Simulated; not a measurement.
Reaction (substitution at a C–C bond): `C/C(O)=[N]\[AlH2]` + NH₃ → `N/C(O)=[N]\[AlH2]` + CH₄

Calculated with an electronic-structure code (gas phase, PBE0-D4/def2-TZVP geometries, no zero-point term in ΔE). CCSD(T)/CBS adds triple-zeta CCSD(T) − MP2 to the extrapolated MP2 energy (def2 sets, frozen cores). This one scheme is used for every species. Double bonds are as drawn, so ΔE can hold a change between cis and trans. DFT in def2-TZVPP. B3LYP here is the variant with VWN-RPA as its local correlation; programs differ in this. One conformer a species, not always the lowest.

`C/C(O)=[N]\[AlH2]`:

Cartesian coordinates in Å:
```
C 0.679 1.051 1.201
C -0.236 0.619 0.099
O -1.105 1.612 -0.206
N -0.237 -0.484 -0.483
Al -0.078 -2.076 -1.167
H 0.093 1.312 2.085
H 1.380 0.258 1.443
H 1.223 1.948 0.898
H -1.666 1.277 -0.918
H -0.924 -3.254 -0.533
H 0.871 -2.265 -2.420
```

NH₃:

Z-matrix (Å, degrees):
```
N
H 1 1.013
H 1 1.013 2 107.1
H 1 1.013 2 107.1 3 -114.5
```

`N/C(O)=[N]\[AlH2]`:

```xyz
10

N     1.094    1.424   -0.470
C     0.781    0.171   -0.046
O     1.919   -0.521    0.209
N    -0.370   -0.295    0.121
Al   -2.001   -0.826    0.359
H     0.355    1.968   -0.872
H     2.036    1.610   -0.765
H     1.635   -1.383    0.530
H    -2.701   -0.576    1.759
H    -2.747   -1.572   -0.824
```

CH₄:

Cartesian coordinates in Å:
```
C 0.000 0.000 0.000
H -0.718 -0.730 0.372
H 0.096 0.814 0.718
H -0.347 0.397 -0.954
H 0.968 -0.480 -0.137
```

```csv
level,ΔE (kcal/mol),difference from CCSD(T)/CBS
r2SCAN-D4,-7.7,-3.2
PBE0-D4,-7.3,-2.8
B3LYP-D4,-6.9,-2.4
ωB97X-V,-6.8,-2.3
B2PLYP,-6.5,-2.0
r2SCAN,-7.7,-3.2
PBE0,-7.4,-2.9
B3LYP,-7.2,-2.7
HF/def2-TZVPP,-7.9,-3.4
CCSD/def2-TZVPP,-5.1,-0.6
CCSD(T)/def2-TZVPP,-4.9,-0.4
HF/def2-QZVPP,-7.7,-3.2
SCS-MP2/def2-QZVPP,-5.0,-0.5
HF/CBS(def2),-7.7,-3.2
MP2/CBS(def2),-5.1,-0.6
CCSD/CBS(def2),-4.8,-0.3
CCSD(T)/CBS,-4.5,0
```

Largest T1 diagnostic among the species: 0.014.

In def2-TZVPP, CCSD(T) changes the Hartree–Fock value by +3.0 kcal/mol (the triples alone add +0.2 kcal/mol) and MP2 changes it by +2.4 kcal/mol.

CCSD(T)/CBS has its own doubt, a few kJ/mol and more with outer-core shells, so smaller differences from it don't rank the levels.

Wall times of runs on species here (4 to 11 atoms): PBE0-D4/def2-TZVPP single point (4 runs), 0.25 to 2.7 s each on 2 to 4 threads; r2SCAN-D4/def2-TZVPP single point (4 runs), 0.6 to 5.5 s each on 2 to 4 threads; wB97X-V/def2-TZVPP single point (4 runs), 0.75 to 7.5 s each on 2 to 4 threads; CCSD(T)/def2-QZVPP single point (2 runs), 4.8 to 10 s each on 2 threads; PBE0-D4/def2-TZVP relaxation (4 runs), 0.85 to 33 s each on 2 to 4 threads; CCSD(T)/def2-TZVPP single point (4 runs), 0.55 s to 2.3 min each on 2 to 4 threads. They ran on various AMD EPYC and Arm Neoverse processors (where recorded). Some hosts were shared, and the program was a development build.
